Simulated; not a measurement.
Species: the scandium ion Sc2+. Configuration: [Ar] 3d1.

Method: non-relativistic Kohn-Sham, BLYP, spin-unpolarised, spherical densities, point nucleus; computed with a radial shooting solver on a logarithmic mesh with Libxc functionals.

Energy parts (hartree):
| part | energy |
|---|---|
| total | -759.91502 |
| kinetic | 759.24767 |
| electron-nucleus | -1788.03579 |
| Hartree | 307.45962 |
| exchange-correlation | -38.58652 |

Orbitals (lengths in bohr, moments of r in powers of bohr; <r^-3> diverges for s and p1/2; r(max) is where P^2 peaks; r(90%) holds 90 % of the orbital's charge):
orbital  occ.  eigenvalue (hartree)  r(90%)  <r^-3>   r(max)      <r^4>
1s          2             -161.2715   0.131       -  0.04835  0.0001354
2s          2             -17.82378   0.538       -   0.2859    0.03548
2p          6             -14.82511   0.508   218.7   0.2330    0.02860
3s          2              -2.55638    1.62       -   0.9312      2.933
3p          6              -1.79223    1.80   24.42   0.9676      4.457
3d          1              -0.66280    2.69   1.629    1.070      22.89
4s          0              -0.58999    4.47       -    2.753      170.3
4p          0              -0.43985    5.26   2.800    3.194      323.9

The highest occupied level is 3d at -18.036 eV. Virial ratio -V/T = 2.00088. For comparison, the ionisation energy in NIST's Atomic Spectra Database is 24.757 eV (measured). In exact Kohn-Sham theory the highest level is minus the ionisation energy, but local and semilocal functionals leave it too shallow, through self-interaction and a potential that decays too fast; potentials with the right tail come closer.

Beside tabulated values, note that spin-unpolarised runs miss the spin-polarisation part of the exchange energy of open shells.

Time and hardware: the run behind this needed 0.09 s on one thread (processor not recorded).
